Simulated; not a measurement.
Species: the astatine ion At75+. Configuration: [Ne].

Calculated with a radial shooting solver on a logarithmic mesh with Libxc functionals: Dirac Kohn-Sham, exchange-only PBE, spin-unpolarised, spherical densities, finite nucleus; Fermi nuclear charge, rms radius 5.5391 fm.

Energy parts (eV):
part                  energy
total             -411720.04
kinetic            508184.71
electron-nucleus  -941870.98
Hartree             26471.77
exchange            -4505.53

Orbitals (lengths in bohr, moments of r in powers of bohr; r(max) is where P^2 peaks):
1s1/2: occ. 2; eigenvalue (eV) -103097.4; <1/r> 107.2; r(max) 0.009296; <r^4> 2.941e-07; <r^2> 0.0003247
2s1/2: occ. 2; eigenvalue (eV) -24295.64; <1/r> 27.11; r(max) 0.05413; <r^4> 0.00003867; <r^2> 0.004703
2p1/2: occ. 2; eigenvalue (eV) -23756.44; <1/r> 27.01; r(max) 0.03925; <r^4> 0.00002231; <r^2> 0.003273
2p3/2: occ. 4; eigenvalue (eV) -21064.47; <1/r> 21.15; r(max) 0.04714; <r^4> 0.00003682; <r^2> 0.004368

The highest occupied level is 2p3/2 at -21064 eV. Summed over all electrons, <r^2> = 0.03407 bohr^2, which gives a Langevin (diamagnetic) susceptibility term of -0.027 x 10^-6 cm^3/mol.

Cost: the calculation behind this needed 0.03 s on one thread (processor not recorded).
